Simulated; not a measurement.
Values are calculated unless marked as measured or tabulated.
Md80+, configuration [Ar] 3d3.

Level of theory: scalar-relativistic Kohn-Sham, PBE, spin-polarised, spherical densities, finite nucleus; open shells are filled with parallel spins first (spin-orbit coupling, left out, can overturn this in heavy ions); Fermi nuclear charge, rms radius 5.89 fm (estimated from 0.836 A^(1/3) + 0.57 fm) (a radial shooting solver on a logarithmic mesh with Libxc functionals).

Energy parts (hartree):
part                       energy
total                 -27796.5974
kinetic                35691.7877
electron-nucleus      -65913.3821
Hartree                 2722.7975
exchange-correlation    -297.8006

Orbitals (lengths in bohr, moments of r in powers of bohr; r(max) is where P^2 peaks; r(90%) holds 90 % of the orbital's charge):
orbital  occ.  eigenvalue (hartree)    r(max)  r(90%)
1s up       1             -5629.021  0.006775  0.0221
1s down     1             -5629.011  0.006775  0.0221
2s up       1             -1292.810   0.04145  0.0773
2s down     1             -1292.049   0.04143  0.0772
2p up       3             -1084.605   0.03646  0.0772
2p down     3             -1083.915   0.03644  0.0772
3s up       1             -496.2320    0.1155   0.180
3s down     1             -495.1636    0.1155   0.180
3p up       3             -437.5583    0.1193   0.189
3p down     3             -436.5499    0.1194   0.189
3d up       3             -399.9756   0.09660   0.175
3d down     0             -398.7021   0.09672   0.175
4s up       0             -256.3507    0.2361   0.333
4s down     0             -255.9522    0.2364   0.333
4p up       0             -233.3494    0.2486   0.351
4p down     0             -232.9763    0.2489   0.351

The highest occupied level is 3d up at -10883.9 eV. Summed over all electrons, <r^2> = 0.2151 bohr^2, which gives a Langevin (diamagnetic) susceptibility term of -0.17 x 10^-6 cm^3/mol. For comparison, the ionisation energy in NIST's Atomic Spectra Database is 11130 eV (theoretical). In exact Kohn-Sham theory the highest level is minus the ionisation energy, but local and semilocal functionals leave it too shallow, through self-interaction and a potential that decays too fast; potentials with the right tail come closer. The density falls to 0.001 e/bohr^3 at r = 0.43 bohr. The spin density at the nucleus is -421 e/bohr^3 (1s -57, 2s -1216, 3s 852). The electron density at the nucleus is 1.485e+07 e/bohr^3 (large components only).

The calculation behind this needed 0.13 s of wall time on one thread (processor not recorded).
